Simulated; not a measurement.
Results of a calculation; reference values are marked as such.
All-electron atom: neutral oganesson in [Rn] 5f14 6d10 7s2 7p5.5 6f0.5 (fractional occupations, a model configuration). Code: a radial shooting solver on a logarithmic mesh with Libxc functionals. Model: scalar-relativistic Kohn-Sham, PBEsol, spin-unpolarised, spherical densities, point nucleus.

Normalised radial functions P(r) = r R(r), r in bohr:

```
   r/bohr * 6d (the largest magnitude, 0.936, reaches the edge; | marks zero)
 0.000626                             *
 0.000919                             *
 0.001349                             *
 0.001997                             *
 0.002932                             *
 0.004304                             *
 0.006319                             *
 0.009277                             *
  0.01362                             |*
  0.02016                             | *
  0.02959                             |   *
  0.04345                             |      *
  0.06379                             |       *
  0.09365                             |   *
   0.1375                       *     |
   0.2035                  *          |
   0.2987                             |   *
   0.4386                             |               *
   0.6439                            *|
   0.9453   *                         |
    1.388  *                          |
    2.038                *            |
    3.016                          *  |
    4.427                             *
      6.5                             *
    9.543                             *
    14.01                             *
    20.57                             *
    30.44                             *
    44.69                             *
    65.61                             *
```

6d: eigenvalue -39.602 eV, 3 radial nodes at r = 0.110, 0.278, 0.634 bohr, <r> = 1.30 bohr, 90 % of the charge inside 1.89 bohr.

Timing: the calculation behind this needed 0.46 s of wall time on one thread (processor not recorded).
